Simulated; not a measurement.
`C=C([SiH3])C[SiH3]` + `C#CN` → `NC#C[SiH3]` + `C=C(C)[SiH3]` at 298.15 K and 1 bar (formal exchange of groups at the Si–C bond).

Computed with an electronic-structure code on PBE0-D4/def2-TZVP structures; ΔE is electronic, products minus reactants. CCSD(T)/CBS adds triple-zeta CCSD(T) − MP2 to the extrapolated MP2 energy (def2 sets, frozen cores). This one scheme is used for every species. One conformer a species, not always the lowest.

```
             species  CCSD(T)/CBS energy (Eh)  H − E (kJ/mol)  S (J/(mol·K))
`C=C([SiH3])C[SiH3]`               -698.30281           313.3          372.8
              `C#CN`               -132.52893           129.7          253.5
        `NC#C[SiH3]`               -422.82576           179.0          332.6
      `C=C(C)[SiH3]`               -408.02495           268.0          318.7
```

H − E and S are ideal-gas, rigid-rotor, harmonic terms from PBE0-D4/def2-TZVP, for one conformer and one mirror image of each species. 1 Eh = 2625.50 kJ/mol, R = 8.31446 J/(mol·K).

Problem. By hand: ΔE, ΔH, ΔS and ΔG.

Solution. ΔE = (-422.82576) + (-408.02495) − (-698.30281) − (-132.52893) = -0.01897 Eh = -49.8 kJ/mol. Δ(H − E) = 179.0 + 268.0 − 313.3 − 129.7 = 4.0, so ΔH = -45.8 kJ/mol. ΔS = 332.6 + 318.7 − 372.8 − 253.5 = 25.0 J/(mol·K). ΔG = -45.8 − 298.15 × (25.0)/1000 = -53.3 kJ/mol.

Problem. By hand: the equilibrium constant, and the temperature at which ΔG would vanish if ΔH and ΔS stayed fixed.

Solution. log₁₀ K = −ΔG/(RT ln 10) = 9.3. ΔH and −TΔS have one sign here, so there is no such temperature.

ΔH outweighs TΔS. A doubt of 5 kJ/mol in ΔE shifts log₁₀ K by 0.9 here. Other conformers and mirror images would add mixing entropy, several J/(mol·K) or more a flexible species. Modes under 60 cm⁻¹, often nearly free rotors, make the harmonic entropy too high. These are equilibria of isolated gas molecules and say nothing of rates. Largest T1 diagnostic: 0.013 (customary marks: 0.02 for closed shells, 0.045 for open ones).

Wall-clock times of runs on species here (6 to 15 atoms): PBE0-D4/def2-TZVP relaxation (4 runs), 4.1 to 64 s each; PBE0-D4/def2-TZVP vibrational analysis (4 runs), 15 s to 4.7 min each. They ran on 2 to 4 threads of various Arm Neoverse and Intel Xeon processors (where recorded). Some hosts were shared with other jobs. The program was a development build.
